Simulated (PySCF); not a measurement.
Computed IR spectrum (relative IR intensity) of a molecule C3H6N2Si. Geometry: B3LYP-D3(BJ)/def2-SVP. One conformer was computed; it need not be the lowest. These are B3LYP-D3(BJ)/def2-SVP (PySCF 2.14.0) values and carry that method's errors. Frequencies are harmonic and unscaled.

Lines under 2 % of the strongest are left out, and lines within 2 cm⁻¹ are merged.

ν (cm⁻¹): 254 (w), 370 (w), 463 (vw), 525 (m), 660 (w), 706 (w), 724 (m), 791 (m), 846 (w), 865 (m), 884 (vs), 915 (m), 960 (vs), 1190 (w), 1256 (vw), 1380 (vw), 1410 (w), 1682 (s), 1746 (m), 2226 (vs), 2243 (vs), 3005 (s), 3011 (w), 3073 (w), 3082 (m) (against the strongest line: vs over 80 %, s over 45 %, m over 15 %, w over 4 %, vw less)

Which structure fits?
A) C1=NC[SiH2]N=C1
B) C[SiH2]/N=C/C#N
C) [SiH3]c1c[nH]cn1
D) C=C=C1N[SiH2]N1

A, C1=NC[SiH2]N=C1
